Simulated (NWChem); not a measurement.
```csv
,SMILES,formula,geometry optimised at
A,O[Si](C)(F)F,CH4F2OSi,B3LYP/6-31G* (spherical d)
B,FC([SiH2]O)F,CH4F2OSi,B3LYP/6-31G* (spherical d)
C,F[C@@H]1C=C[SiH2]1,C3H5FSi,B3LYP/6-31G* (spherical d)
D,FC=C=C[SiH3],C3H5FSi,B3LYP/6-31G* (spherical d)
```

### Question
Rank by solvation free energy in water, lowest first, as NWChem gives it at B3LYP/6-31G* with SMD on gas-phase geometries. Flexible species stand in one conformer each, which need not be the lowest.

### Answer
A (-4.3 kcal/mol), B (-3.6 kcal/mol), C (1.0 kcal/mol), D (2.2 kcal/mol)
